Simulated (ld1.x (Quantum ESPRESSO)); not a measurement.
**Nd (Z = 60): PAW pseudisation with PBE, scalar-relativistic reference atom.**

Input for ld1.x (Quantum ESPRESSO) 7.5:

```
&input
   title='Nd', zed=60., rel=1, dft='PBE', iswitch=3,
   config='[Xe] 4f4 5d0 6s1 6p1',
   nld=4, rlderiv=2.90, eminld=-5.0, emaxld=5.0, deld=0.02
 /
 &inputp
   pseudotype=3, lpaw=.true., tm=.true., lloc=-1, rcloc=0.55,
   nlcc=.true., rcore=0.75,
   which_augfun='GAUSS', rmatch_augfun=0.55,
   file_pseudopw='Nd.UPF', file_wfcaegen='ae.wfc', file_wfcncgen='nc.wfc', file_beta='beta', file_chi='chi', file_wfcusgen='us.wfc'
 /
8
5S  1  0   2.00   0.00  1.90  2.30  0.0
6S  2  0   1.00   0.00  1.90  2.30  0.0
5P  2  1   6.00   0.00  2.25  2.65  0.0
6P  3  1   1.00   0.00  2.25  2.65  0.0
5D  3  2   0.00   0.00  2.00  2.60  0.0
5D  3  2   0.00   1.95  2.00  2.60  0.0
4F  4  3   4.00   0.00  0.60  0.75  0.0
4F  4  3   0.00   0.25  0.60  0.75  0.0
 &test
   configts(1)='4f4 5s2 5p6 5d0 6s1 6p1'
 /
```

Command:

```bash
ld1.x < Nd.in > Nd.out
```

Output (shortened: banner, matrices, multipoles, cross overlaps and the repeated all-electron block are left out):

```
[... start of the log left out ...]
     s(6P/6P) =  1.000000  <r> =   5.8867  <r2> =   39.4753  r(max) =   4.9811

     ------------------------ End of All-electron run ------------------------

     --------------------- Generating PAW atomic setup --------------------

      Generating local potential from pseudized AE potential:
      Matching radius rcloc =   0.5500

      Local pseudo, rcloc= 0.552 Estimated cut-off energy=    79.50 Ry

      Computing core charge for nlcc:

       r > 0.75 : true rho core
       r < 0.75 : rho core = a sin(br)/r    a=  57.87  b=   3.31

      Integrated core pseudo-charge :  19.75
      Wfc-us  5S rcutus= 2.295  Estimated cut-off energy=    10.41 Ry
      Wfc-us  6S rcutus= 2.295  Estimated cut-off energy=    20.80 Ry
      Wfc-us  5P rcutus= 2.666  Estimated cut-off energy=    11.98 Ry
      Wfc-us  6P rcutus= 2.666  Estimated cut-off energy=    22.00 Ry
      Wfc-us  5D rcutus= 2.600  Estimated cut-off energy=    16.66 Ry
      Wfc-us  5D rcutus= 2.600  Estimated cut-off energy=    28.82 Ry
      Wfc-us  4F rcutus= 0.745  Estimated cut-off energy=   275.86 Ry
      Wfc-us  4F rcutus= 0.745  Estimated cut-off energy=   277.04 Ry

     Required augmentation: GAUSS   radius:    0.550000
     Message from routine us2paw:
     GAUSS augmentation functions are ususally harder than BESSEL; use BESSEL instead unless you have discontinuity in local potential

 %%%%%%%%%%%%%%%%%%%%%%%%%%%%%%%%%%%%%%%%%%%%%%%%%%%%%%%%%%%%%%%%%%%%%%%%%%%%%%
     Error in routine new_paw_hamiltonian (1):
     negative rho
 %%%%%%%%%%%%%%%%%%%%%%%%%%%%%%%%%%%%%%%%%%%%%%%%%%%%%%%%%%%%%%%%%%%%%%%%%%%%%%

     stopping ...
```

The run stopped because the spherical valence density built from the smooth waves and the augmentation charge turned negative at some radius.

The run took about 0.24 s on one core of a shared server CPU.
